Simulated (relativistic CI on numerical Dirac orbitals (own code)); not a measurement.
## Calculated levels, Og LXIX

Computed by Dirac-Coulomb-Breit CI, KLI orbitals optimised for each configuration, QED by a radiative potential, unscaled Slater integrals (own radial code, finite nucleus).

Configurations in the expansion (outside the closed core [Ar] 3d10): 4s2.4p6.4d10.4f4, 4s2.4p6.4d9.4f5, 4s2.4p6.4d10.4f3.5s, 4s2.4p5.4d10.4f5, 4s2.4p6.4d10.4f2.5s2, 4s2.4p6.4d10.4f3.5p, 4s2.4p6.4d9.4f4.5s, 4s2.4p6.4d10.4f2.5s.5p, 4s.4p6.4d10.4f5, 4s2.4p6.4d9.4f3.5s2, 4s2.4p6.4d10.4f3.5d, 4s2.4p6.4d10.4f2.5s.5d, 4s2.4p6.4d10.4f2.5p2, 4s2.4p6.4d10.4f3.5f, 4s2.4p6.4d10.4f3.5g, 4s2.4p6.4d10.4f2.5p.5d, 4s2.4p6.4d10.4f3.6s, 4s2.4p5.4d10.4f3.5s2, 4p6.4d10.4f6, 4s2.4p6.4d10.4f3.6d. Levels of other configurations are missing.

The lowest level is 4s2.4p6.4d10.4f4 3H_4, with 41 % of that term; Hund's rules for 4s2.4p6.4d10.4f4 give 5I with J = 4, of which the calculation keeps J, while another term leads.

```tsv
No.	Configuration	Term	J	E (cm⁻¹)	%	Lifetime (s)	jj configuration (%)
1	4s2.4p6.4d10.4f4	3H	4	0	41		4f5/2^4 (98)
2	4s2.4p6.4d10.4f4	3F	2	67154	40	1.44e+01	4f5/2^4 (99)
3	4s2.4p6.4d10.4f4	3P	0	220602	61	5.40e-02	4f5/2^4 (99)
4	4s2.4p6.4d10.4f4	5I	5	424318	61	4.12e-07	4f5/2^3 4f7/2 (99)
5	4s2.4p6.4d10.4f4	5I	4	460089	38	5.47e-07	4f5/2^3 4f7/2 (98)
6	4s2.4p6.4d10.4f4	5F	1	479930	55	8.18e-07	4f5/2^3 4f7/2 (99)
7	4s2.4p6.4d10.4f4	3K	6	485666	43	2.92e-04	4f5/2^3 4f7/2 (98)
8	4s2.4p6.4d10.4f4	3L	7	490435	39	8.45e-01	4f5/2^3 4f7/2 (99)
9	4s2.4p6.4d10.4f4	3M	8	493717	36	4.53e+00	4f5/2^3 4f7/2 (99)
10	4s2.4p6.4d10.4f4	3G	3	496952	48	1.35e-06	4f5/2^3 4f7/2 (100)
11	4s2.4p6.4d10.4f4	5G	2	502568	37	9.51e-07	4f5/2^3 4f7/2 (99)
12	4s2.4p6.4d10.4f4	3F	3	513016	36	4.13e-07	4f5/2^3 4f7/2 (100)
13	4s2.4p6.4d10.4f4	3P	2	530773	30	2.68e-06	4f5/2^3 4f7/2 (98)
14	4s2.4p6.4d10.4f4	3I	5	553950	25	7.23e-06	4f5/2^3 4f7/2 (99)
15	4s2.4p6.4d10.4f4	3F	4	595411	30	1.06e-05	4f5/2^3 4f7/2 (99)
16	4s2.4p6.4d10.4f4	5D	1	631969	54	5.82e-07	4f5/2^3 4f7/2 (99)
17	4s2.4p6.4d10.4f4	3H	6	663011	28	1.54e-04	4f5/2^3 4f7/2 (98)
18	4s2.4p6.4d10.4f4	3G	4	668300	26	1.25e-05	4f5/2^3 4f7/2 (96)
19	4s2.4p6.4d10.4f4	3F	3	708011	29	3.33e-05	4f5/2^3 4f7/2 (96)
20	4s2.4p6.4d10.4f4	3H	5	709027	28	1.10e-05	4f5/2^3 4f7/2 (95)
21	4s2.4p6.4d10.4f4	5D	2	711730	24	6.92e-06	4f5/2^3 4f7/2 (95)
22	4s2.4p6.4d10.4f4	5I	6	881850	66	2.35e-07	4f5/2^2 4f7/2^2 (98)
23	4s2.4p6.4d10.4f4	5I	7	918051	43	4.42e-07	4f5/2^2 4f7/2^2 (98)
24	4s2.4p6.4d10.4f4	3M	8	930266	39	4.83e-07	4f5/2^2 4f7/2^2 (99)
25	4s2.4p6.4d10.4f4	5I	5	941529	24	3.14e-07	4f5/2^2 4f7/2^2 (98)
26	4s2.4p6.4d10.4f4	3H	4	942332	24	2.45e-07	4f5/2^2 4f7/2^2 (99)
27	4s2.4p6.4d10.4f4	5F	2	954011	62	2.98e-07	4f5/2^2 4f7/2^2 (99)
28	4s2.4p6.4d10.4f4	3G	3	959194	42	3.16e-07	4f5/2^2 4f7/2^2 (100)
29	4s2.4p6.4d10.4f4	3M	9	969785	74	7.07e-07	4f5/2^2 4f7/2^2 (100)
30	4s2.4p6.4d10.4f4	3P	1	972571	62	4.46e-07	4f5/2^2 4f7/2^2 (99)
31	4s2.4p6.4d10.4f4	5S	2	975252	44	3.53e-07	4f5/2^2 4f7/2^2 (98)
32	4s2.4p6.4d10.4f4	3L	8	978657	57	1.51e-06	4f5/2^2 4f7/2^2 (99)
33	4s2.4p6.4d10.4f4	3F	4	988022	41	4.82e-07	4f5/2^2 4f7/2^2 (99)
34	4s2.4p6.4d10.4f4	3I	6	997639	39	7.92e-07	4f5/2^2 4f7/2^2 (99)
35	4s2.4p6.4d10.4f4	3P	0	999982	89	1.20e-06	4f5/2^2 4f7/2^2 (99)
36	4s2.4p6.4d10.4f4	3H	5	1001444	33	6.63e-07	4f5/2^2 4f7/2^2 (98)
37	4s2.4p6.4d10.4f4	5G	4	1002262	44	3.15e-07	4f5/2^2 4f7/2^2 (97)
38	4s2.4p6.4d10.4f4	3F	2	1004532	37	3.33e-07	4f5/2^2 4f7/2^2 (99)
39	4s2.4p6.4d10.4f4	3I	7	1010449	33	1.11e-06	4f5/2^2 4f7/2^2 (99)
40	4s2.4p6.4d10.4f4	3F	3	1012986	35	6.73e-07	4f5/2^2 4f7/2^2 (98)
41	4s2.4p6.4d10.4f4	1I	6	1021942	34	1.06e-06	4f5/2^2 4f7/2^2 (98)
42	4s2.4p6.4d10.4f4	1N	10	1032337	62	5.68e-04	4f5/2^2 4f7/2^2 (99)
43	4s2.4p6.4d10.4f4	3H	4	1054787	40	5.30e-07	4f5/2^2 4f7/2^2 (99)
44	4s2.4p6.4d10.4f4	3H	5	1058188	32	8.37e-07	4f5/2^2 4f7/2^2 (97)
45	4s2.4p6.4d10.4f4	3K	6	1066996	42	5.85e-07	4f5/2^2 4f7/2^2 (98)
46	4s2.4p6.4d10.4f4	5D	2	1080272	57	3.44e-07	4f5/2^2 4f7/2^2 (98)
47	4s2.4p6.4d10.4f4	3H	5	1086325	29	7.43e-07	4f5/2^2 4f7/2^2 (95)
48	4s2.4p6.4d10.4f4	3G	4	1087395	50	9.44e-07	4f5/2^2 4f7/2^2 (99)
49	4s2.4p6.4d10.4f4	3F	3	1087478	46	6.10e-07	4f5/2^2 4f7/2^2 (97)
50	4s2.4p6.4d10.4f4	1L	8	1091003	54	3.39e-06	4f5/2^2 4f7/2^2 (100)
51	4s2.4p6.4d10.4f4	3G	3	1097727	34	1.15e-06	4f5/2^2 4f7/2^2 (97)
52	4s2.4p6.4d10.4f4	3K	7	1110826	52	1.04e-06	4f5/2^2 4f7/2^2 (100)
53	4s2.4p6.4d10.4f4	5D	0	1114686	58	2.35e-07	4f5/2^2 4f7/2^2 (98)
54	4s2.4p6.4d10.4f4	3H	5	1144395	39	8.28e-07	4f5/2^2 4f7/2^2 (97)
55	4s2.4p6.4d10.4f4	1I	6	1150224	51	3.52e-06	4f5/2^2 4f7/2^2 (98)
56	4s2.4p6.4d10.4f4	3G	3	1155754	45	5.15e-07	4f5/2^2 4f7/2^2 (98)
57	4s2.4p6.4d10.4f4	3G	4	1165035	29	1.03e-06	4f5/2^2 4f7/2^2 (97)
58	4s2.4p6.4d10.4f4	3P	2	1166829	32	1.76e-06	4f5/2^2 4f7/2^2 (96)
59	4s2.4p6.4d10.4f4	3P	1	1191355	43	4.66e-07	4f5/2^2 4f7/2^2 (97)
60	4s2.4p6.4d10.4f4	3H	4	1236541	49	5.09e-07	4f5/2^2 4f7/2^2 (95)
61	4s2.4p6.4d10.4f4	3F	2	1253561	55	3.78e-07	4f5/2^2 4f7/2^2 (96)
62	4s2.4p6.4d10.4f4	3H	6	1268938	69	1.01e-06	4f5/2^2 4f7/2^2 (97)
63	4s2.4p6.4d10.4f4	1G	4	1315823	49	3.01e-06	4f5/2^2 4f7/2^2 (94)
64	4s2.4p6.4d10.4f4	5I	7	1362580	47	1.91e-07	4f5/2 4f7/2^3 (99)
65	4s2.4p6.4d10.4f4	5I	8	1385168	47	2.69e-07	4f5/2 4f7/2^3 (98)
66	4s2.4p6.4d10.4f4	1D	2	1420882	43	2.23e-06	4f5/2^2 4f7/2^2 (83)
67	4s2.4p6.4d10.4f4	3L	9	1434745	74	4.54e-07	4f5/2 4f7/2^3 (100)
68	4s2.4p6.4d10.4f4	3G	4	1440365	40	2.00e-07	4f5/2 4f7/2^3 (98)
69	4s2.4p6.4d10.4f4	5F	5	1441983	28	2.10e-07	4f5/2 4f7/2^3 (98)
70	4s2.4p6.4d10.4f4	3D	1	1449558	56	2.25e-07	4f5/2 4f7/2^3 (100)
```

Energies count from the lowest computed level; lifetimes are radiative, by E1, M1, E2, M2 decay to levels of this space only. Filled j subshells are mostly left out of the jj labels.

The mean weight of the leading LS term, summed over parents, in these 70 levels is 44 %, and that of the leading jj configuration (from the same eigenvectors) 98 %, so jj coupling describes them better and the LS labels are nominal.

At this charge energies of transitions that change n are usually good to better than 1 %, and those within a shell (Δn = 0) to a few per cent.

LS names give the leading component of a level, which can be under half, so a name can repeat, a term be missing and a line seem to break the LS rules.

The run behind this took 11 s on one thread (processor not recorded).
